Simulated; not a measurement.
The nuclear charge of neutral flerovium is varied continuously with 114 electrons held in [Rn] 5f14 6d10 7s2 7p2 (a fixed model configuration). Calculated with a radial shooting solver on a logarithmic mesh with Libxc functionals: scalar-relativistic Kohn-Sham, PBE, spin-polarised, spherical densities, finite nucleus; open shells are filled with parallel spins first (spin-orbit coupling, left out, can overturn this in heavy ions); Fermi nuclear charge, rms radius 6.1 fm (estimated from 0.836 A^(1/3) + 0.57 fm). By the Hellmann-Feynman theorem dE/dZ = E(electron-nucleus)/Z, the electronic potential at the nucleus (averaged over a nucleus of fixed radius). The scalar-relativistic energy here is not variational (the density holds large components alone), so the two differ by a part that grows with Z.

Z      E (hartree)  E(electron-nucleus)/Z (hartree)  HOMO  e(HOMO) (eV)  <r> HOMO (bohr)
113.8  -48994.4926                         -1154.90    7p        -2.363            3.749
113.9  -49112.5459                         -1157.08    7p        -2.983            3.647
114    -49230.8270                         -1159.27    7p        -3.628            3.557
114.1  -49349.3366                         -1161.46    7p        -4.299            3.477
114.2  -49468.0751                         -1163.65    7p        -4.991            3.404
114.3  -49587.0431                         -1165.85    7p        -5.704            3.337
114.4  -49706.2411                         -1168.06    7p        -6.437            3.276
114.5  -49825.6696                         -1170.27    7p        -7.189            3.220
114.6  -49945.3291                         -1172.48    7p        -7.959            3.167
114.7  -50065.2202                         -1174.70    7p        -8.745            3.118
114.8  -50185.3435                         -1176.93    7p        -9.548            3.071
114.9  -50305.6995                         -1179.16    7p       -10.367            3.028
115    -50426.2888                         -1181.39    7p       -11.201            2.987

The central difference of E at Z = 114 is -1183.954 hartree, to compare with the third column; the second derivative is -22.8 hartree.

Run times: 13 timed runs behind this took 0.35 to 0.4 s of wall time each (median 0.37 s), on one thread (processor not recorded).
